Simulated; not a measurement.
Task: The mean radii <r> (bohr) of the occupied orbitals of an atom or ion are listed with their occupations. Calculated with a radial shooting solver on a logarithmic mesh with Libxc functionals: Dirac Kohn-Sham, Wu-Cohen GGA, spin-unpolarised, spherical densities, finite nucleus; Fermi nuclear charge, rms radius of each element as measured or else 0.836 A^(1/3) + 0.57 fm.

orbital  occ.      <r>
1s1/2       2  0.01070
2s1/2       2  0.04395
2p1/2       2  0.03454
2p3/2       4  0.04705
3s1/2       2   0.1157
3p1/2       2   0.1074
3p3/2       4   0.1297
3d3/2       4   0.1108
3d5/2       6   0.1171
4s1/2       2   0.2487
4p1/2       2   0.2446
4p3/2       4   0.2860
4d3/2       4   0.2781
4d5/2       6   0.2894
4f5/2       6   0.2696
4f7/2       8   0.2749
5s1/2       2   0.4973
5p1/2       2   0.5078
5p3/2       4   0.5919
5d3/2       4   0.6345
5d5/2       6   0.6613
6s1/2       2    1.056
6p1/2       2    1.147
6p3/2       4    1.401
5f5/2       6   0.8219
5f7/2       8   0.8442
7s1/2       2    2.707
6d3/2       4    1.992

Name the element and its charge. Open shells, if any, fill j = l - 1/2 first.

Result: Z = 107, bohrium, charge +1: Bh+ in [Rn] 5f14 6d4 7s2. The 1s radius gives Z: for a bare nucleus <r> = (2 gamma + 1)/(2Z) with gamma = sqrt(1 - (Z/c)^2), 0.01051 bohr for Z = 107, and screening makes it slightly larger (0.01070 here). The occupations add up to 106, and the charge is Z minus that.

The calculation behind this took 0.3 s of wall time on one thread (processor not recorded).
